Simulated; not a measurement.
All-electron atom: Hg2+ in [Kr] 4d10 4f14 5s1.75 5p6 5d10 6p0.25 (fractional occupations, a model configuration). Method: scalar-relativistic Kohn-Sham, Wu-Cohen GGA, spin-polarised, spherical densities, point nucleus; open shells are filled with parallel spins first (spin-orbit coupling, left out, can overturn this in heavy ions); computed with a radial shooting solver on a logarithmic mesh with Libxc functionals.

Unscreened Slater integrals over Kohn-Sham orbitals (cm^-1). They are taken over the spin-up orbitals.

| integral | value |
|---|---|
| F0(6p,6p) | 65773 |
| F2(6p,6p) | 35782 |
| F0(6p,5d) | 80656 |
| F2(6p,5d) | 26147 |
| G1(6p,5d) | 11761 |
| G3(6p,5d) | 9557.6 |
| F0(6p,5p) | 83373 |
| F2(6p,5p) | 18769 |
| G0(6p,5p) | 3265.3 |
| G2(6p,5p) | 4390.1 |
| F0(6p,4f) | 87113 |
| F2(6p,4f) | 8373.9 |
| G2(6p,4f) | 1912.2 |
| G4(6p,4f) | 1782.8 |
| F0(5d,5d) | 139480 |
| F2(5d,5d) | 72220 |
| F4(5d,5d) | 47830 |
| F0(5d,5p) | 158890 |
| F2(5d,5p) | 78598 |
| G1(5d,5p) | 94672 |
| G3(5d,5p) | 58617 |
| F0(5d,4f) | 181150 |
| F2(5d,4f) | 42106 |
| F4(5d,4f) | 19526 |
| G1(5d,4f) | 13101 |
| G3(5d,4f) | 12627 |
| G5(5d,4f) | 10186 |
| F0(5p,5p) | 190620 |
| F2(5p,5p) | 102680 |
| F0(5p,4f) | 235300 |
| F2(5p,4f) | 72753 |
| G2(5p,4f) | 26722 |
| G4(5p,4f) | 22893 |
| F0(4f,4f) | 415810 |
| F2(4f,4f) | 207500 |
| F4(4f,4f) | 132360 |
| F6(4f,4f) | 95870 |

Derived for the open shells (J is the average intra-shell exchange parameter used in DFT+U). 6p: J = F2/5 = 7156 cm^-1.

Run time: the run behind this took 0.37 s of wall time on one thread (processor not recorded).
